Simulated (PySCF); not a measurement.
A run with a changed setting

The sound run of Dy(HCOO)3 (singlet in the valence; each metal's 4f electrons, 9 of them, lie in its core potential, out of spins and levels) uses PySCF 2.14.0, RKS PBE0, Dy lcecp-1-SVP with ECP55, O def2-SVP, C def2-SVP, H def2-SVP; non-relativistic Hamiltonian with scalar-relativistic core potentials where named; density fitting; no spin-orbit coupling, grid (50, 194), threshold 1e-8 and 55 cycles at the relaxed geometry:
```xyz
13

Dy    0.0000    0.0000    0.0000
O     2.0522    0.2417    1.0710
O     2.0522   -0.2417   -1.0710
C     2.6710    0.0000    0.0000
H     3.7809    0.0000    0.0000
O    -1.2354    1.6564    1.0710
O    -0.8168    1.8981   -1.0710
C    -1.3355    2.3132    0.0000
H    -1.8905    3.2744    0.0000
O    -0.8168   -1.8981    1.0710
O    -1.2354   -1.6564   -1.0710
C    -1.3355   -2.3132    0.0000
H    -1.8905   -3.2744    0.0000
```
This run, with dm0 from free metal ions and neutral atoms, differs:

```python
mol = gto.M(atom='''
Dy     0.00000    -0.00000     0.00000
O      2.05219     0.24172     1.07103
O      2.05219    -0.24171    -1.07103
C      2.67101     0.00001     0.00000
H      3.78094     0.00001     0.00000
O     -1.23543     1.65639     1.07103
O     -0.17547     0.40776    -0.23009
C     -1.33551     2.31316    -0.00000
H     -1.89048     3.27439    -0.00000
O     -0.81676    -1.89811     1.07103
O     -1.23542    -1.65640    -1.07103
C     -1.33550    -2.31316     0.00000
H     -1.89046    -3.27440     0.00000''',
    basis={'Dy': 'lcecp-1-SVP', 'O': 'def2-SVP', 'C': 'def2-SVP', 'H': 'def2-SVP'},
    ecp={'Dy': 'lcecp-1-SVP'},
    charge=0, spin=0)
mf = dft.RKS(mol, xc='PBE0')
mf.grids.atom_grid = (50, 194)  # f atoms: unpruned, at least (60, 302)
mf = mf.density_fit()  # fitting sets: Dy AutoAux, O def2-universal-JKFIT, C def2-universal-JKFIT, H def2-universal-JKFIT
mf.conv_tol = 1e-08; mf.max_cycle = 62
mf.kernel(dm0)
mf.nuc_grad_method().kernel()
```

**Question.** What was changed, and how did it end?

**Answer.** One atom was put far too close to the first. It converged in 14 cycles, 714.711 eV from the sound run, largest force component 2997.16 eV/Å. The cycle limit differs too. These settings are unsound on purpose: the numbers aren't the compound's.
```
init E= -582.28905684753
cycle= 1 E= -576.60093962035  delta_E= 5.69  |g|= 2.11  |ddm|= 12.4
cycle= 2 E= -573.074129464574  delta_E= 3.53  |g|= 3.84  |ddm|= 9.17
cycle= 3 E= -577.071651462013  delta_E=   -4  |g|= 1.24  |ddm|= 6.77
cycle= 4 E= -577.490098633367  delta_E= -0.418  |g|= 0.493  |ddm|= 2.47
cycle= 5 E= -577.524242988278  delta_E= -0.0341  |g|= 0.304  |ddm|= 0.808
...
cycle= 12 E= -577.54418628253  delta_E= -2.84e-07  |g|= 0.000197  |ddm|= 0.002
cycle= 13 E= -577.544186340825  delta_E= -5.83e-08  |g|= 0.00013  |ddm|= 0.00141
cycle= 14 E= -577.544186346805  delta_E= -5.98e-09  |g|= 6.85e-05  |ddm|= 0.000365
Extra cycle  E= -577.544186344055  delta_E= 2.75e-09  |g|= 0.000138  |ddm|= 0.000238
converged SCF energy = -577.544186344055
```

Run from Python with OMP_NUM_THREADS=4; the lines above give its settings.
It took 6.4 s on 4 threads of AMD EPYC 9R45 96-Core Processor (Zen 5) (shared host).

An lcecp potential fixes the number of 4f electrons, so in runs with it no electron can move into or out of that shell.
